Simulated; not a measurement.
Question: The rutherfordium ion Rf2+, [Rn] 5f14 7s2. Method: non-relativistic Kohn-Sham, exchange-only PBE, spin-polarised, spherical densities, point nucleus; computed with a radial shooting solver on a logarithmic mesh with Libxc functionals. Every spin shell is full or empty, so the densities are truly spherical. Functionals are evaluated on that one density, not self-consistently. Rank these orbital-free kinetic functionals by their error against the exact value of the orbitals, and give that value: Thomas-Fermi, TF + vW, TF + vW/9, TF + vW/5, LC94, revAPBEK, Perdew 92, Thakkar, LKT.

Answer: Exact: 34334.1 hartree. From best to worst, with 100 (|E| - |E exact|)/|E exact| (equal figures are ties): LC94 +0.04, revAPBEK +0.18, Perdew 92 -0.62, TF + vW/9 -0.63, Thakkar -0.84, TF + vW/5 +2.25, Thomas-Fermi -4.23, LKT +14.43, TF + vW +28.17.

Timing: the calculation behind this needed 0.37 s of wall time on one thread (processor not recorded).
